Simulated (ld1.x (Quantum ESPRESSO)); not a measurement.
Which change was made? (Fm, TM)

ld1.x (Quantum ESPRESSO) 7.5 input, shortened:

```
&input
   title='Fm', zed=100., rel=2, dft='PBE', iswitch=3,
   config='[Rn] 5f12 6d0 7s2 7p0', rel_dist='average'
 /
 &inputp
   pseudotype=2, tm=.true., lloc=1,
   nlcc=.false.
 /
4
6S  1  0   2.00   0.00  1.75  1.75  0.0
6D  3  2   0.00   0.00  3.55  3.55  0.0
5F  4  3  12.00   0.00  1.15  1.15  0.0
6P  2  1   6.00   0.00  1.65  1.65  0.0
 &test
   configts(1)='5f12 6s2 6p6 6d0 7s2 7p0'
 /
```

Open shells are filled in proportion to 2j + 1 (rel_dist='average').

Occupied shells without a wave of their own: 7s. They enter only through the test configuration that unscreens the potential.

Cutoffs, loose and tight: the cutoffs (Ry, on a coarse ladder) from which the occupation-weighted sum of valence levels, in a spherical-Bessel basis at the reference potential, stays within 10 and 1 mRy of its value at 400 Ry. They do not see the model core or the augmentation charge, which bear on the density cutoff. Test errors are all-electron minus pseudo excitation energies from the reference, over the configurations 5f12 6s2 6p6 6d0 7s1 7p0; 5f12 6s2 6p6 6d0 7s0 7p0; 5f11 6s2 6p6 6d0 7s0 7p0; 5f12 6s2 6p6 6d0 7s0 7p1; 5f10 6s2 6p6 6d0 7s0 7p0; 5f12 6s2 6p6 6d0.5 7s1.5 7p0; 5f13 6s2 6p6 6d0 7s0 7p0; variants that change the core or the reference have their own tests. The largest error is taken over the tests solved by every variant that gives reliable tests at all, those not shown here included: 5f10 6s2 6p6 6d0 7s0 7p0; 5f11 6s2 6p6 6d0 7s0 7p0; 5f12 6s2 6p6 6d0 7s0 7p0; 5f12 6s2 6p6 6d0 7s1 7p0; 5f12 6s2 6p6 6d0.5 7s1.5 7p0; 5f13 6s2 6p6 6d0 7s0 7p0.

The base gives: outcome: generated, misses its reference levels by 10.80 eV; bound ghosts: not determined; largest test error (meV): -1933.

Question: After one change the result is: outcome: failed: the pseudo-atom did not reach self-consistency. Which change was it?
A. all radii scaled by about 1.32 (s 2.30, p 2.18, d 4.68, f 1.52 bohr)
B. all radii scaled by about 0.83 (s 1.46, p 1.36, d 2.94, f 0.96 bohr)
C. all radii scaled by about 1.20 (s 2.10, p 1.98, d 4.28, f 1.38 bohr)

Answer: A. The others give: all radii scaled by about 1.20 (s 2.10, p 1.98, d 4.28, f 1.38 bohr) → outcome: generated, misses its reference levels by 10.70 eV; bound ghosts: not determined; largest test error (meV): -6639 | all radii scaled by about 0.83 (s 1.46, p 1.36, d 2.94, f 0.96 bohr) → outcome: generated, misses its reference levels by 10.87 eV; bound ghosts: not determined; largest test error (meV): -1339.

Run times: 4 timed runs behind this (1 unconverged or failed) lasted 4.9 to 5.3 s of wall time each, on one thread (processor not recorded).
